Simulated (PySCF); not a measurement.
Compound: C8H11GaO.
SMILES: `c1co[c]([Ga]2[CH2]CC[CH2]2)c1`

The calculation used TDDFT PBE0/def2-SVPD, vertical, gas phase, core orbitals frozen in the response (PySCF). The structure is a single PBE0-D3(BJ)/def2-SVP conformer in the gas phase; no vibrational or solvent corrections. Relativistic effects, spin–orbit coupling among them, are left out although an element past zinc is present.

Broadening: Gaussians 0.5 eV wide at half height, area fixed by f = 4.319×10⁻⁹ ∫ε dν̃. The width is an assumption, not a result. The curve ends short of the highest state used, and states not computed would add to its high-energy end.

```tsv
λ (nm)	ε (L mol⁻¹ cm⁻¹)
198.4	1285
204.7	1813
211.1	1684
217.4	880
223.8	539
230.2	1717
236.5	5719
242.9	12320
249.3	17325
255.6	16894
262.0	12013
268.3	6575
274.7	2824
281.1	993
287.4	300
293.8	77
300.2	18
306.5	4
312.9	1
319.2	0
325.6	0
332.0	0
338.3	0
344.7	0
```

Question: Locate the maxima and give the states behind the curve.

Answer: 252 nm (4.92 eV), ε about 18000, made up of S2 (100%); 207 nm (5.98 eV), ε about 1900, made up of S4 (40%), S5 (21%) and S6 (38%) (ε in L mol⁻¹ cm⁻¹; maxima over ε = 5, shares over 10%). The states used: S1 4.35 eV (f 0.0000); S2 4.92 eV (f 0.331); S3 5.43 eV (f 0.0009); S4 5.93 eV (f 0.015); S5 5.96 eV (f 0.0076); S6 6.04 eV (f 0.014); S7 6.58 eV (f 0.0003); S8 6.65 eV (f 0.0042); S9 6.77 eV (f 0.132); S10 6.85 eV (f 0.016).

Question: Coming from long wavelengths, where does ε first pass 100 L mol⁻¹ cm⁻¹?

Answer: At about 293 nm (4.24 eV), 0.11 eV below S1.

Question: On this curve, what absorbance would a 10⁻³ mol/L sample give at 248 nm over a 1 cm path?

Answer: 248 nm is 4.999 eV, where ε is about 17000 L mol⁻¹ cm⁻¹, so A = ε c l ≈ 17 (Beer–Lambert, with the gas-phase spectrum and the assumed width).

Question: What would ε be at 4.92 eV, the highest of these maxima, with half the width (0.25 eV)?

Answer: About 35700 L mol⁻¹ cm⁻¹ against 17900, a factor of about 2.00; a lone state at its own centre would give exactly 2.

The vertical ionisation energy (ΔSCF) is 8.38 eV, 1.53 eV above S10.

Time and hardware: the TDDFT PBE0/def2-SVPD run behind this (21 atoms in its input) took 18 min of wall time on one thread of Arm Neoverse N1, with a peak memory of 1.4 GiB. The host was shared, so the time is rough.
